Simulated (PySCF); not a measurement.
## Electron correlation in Rn⁶⁸⁺ (radon, charge +68)

[Ar], closed-shell 1S. All numbers are calculated (PySCF 2.14, scalar relativity by spin-free X2C-1e, in an uncontracted even-tempered set (17 s from 21 bohr⁻², ratio 2.5; 13 p from 28 bohr⁻², ratio 2.5; 4 d from 110 bohr⁻², ratio 2.7; 4 f from 170 bohr⁻², ratio 2.7)). Frozen: 1s2; 16 electrons correlated; the 20 highest virtual orbitals of each spin left out.

MP2 pair energies summed by pair of shells (mhartree):

| pair | energy | share (%) |
| --- | --- | --- |
| 3p-3p | -219.58 | 30.0 |
| 2p-2p | -197.23 | 26.9 |
| 2p-3p | -136.05 | 18.6 |
| 2s-2p | -60.72 | 8.3 |
| 3s-3p | -39.19 | 5.3 |
| 2p-3s | -24.90 | 3.4 |
| 2s-3p | -24.49 | 3.3 |
| 2s-2s | -12.36 | 1.7 |
| 3s-3s | -10.74 | 1.5 |
| 2s-3s | -7.74 | 1.1 |

Total MP2 correlation energy: -733.00 mhartree.

At this charge the one-electron X2C treatment keeps the bare 1/r₁₂, with no two-electron picture change or Breit term. The effect here is smaller than on the frozen 1s shell; and a scalar Hamiltonian misses the large spin-orbit splitting of the p shells, which matters for ns² → np² pairs.
